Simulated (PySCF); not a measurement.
## How methods differ on the excitation energy of Rn

Rn [Rn] (1S) → Rn [Xe] 4f14 5d10 6s1 6p6 7s1 (3S), as a difference of total energies. Computed with PySCF 2.14 in aug-cc-pwCVTZ-DK3 with one added diffuse shell each of s, d, f type (12s10p9d6f1g, 138 functions), with scalar relativity by spin-free X2C-1e. The calculations carry no spin-orbit coupling.

```csv
method,excitation energy (eV)
UHF,24.408
TPSSh,22.819
r2SCANh,23.131
```

The upper state lies above the first ionisation limit, where it may autoionise and the basis confines it. A Rydberg-like electron needs more diffuse functions than a valence basis has.

The promoted electron is Rydberg-like, and one or two diffuse shells describe it only roughly, which tends to raise the upper state.
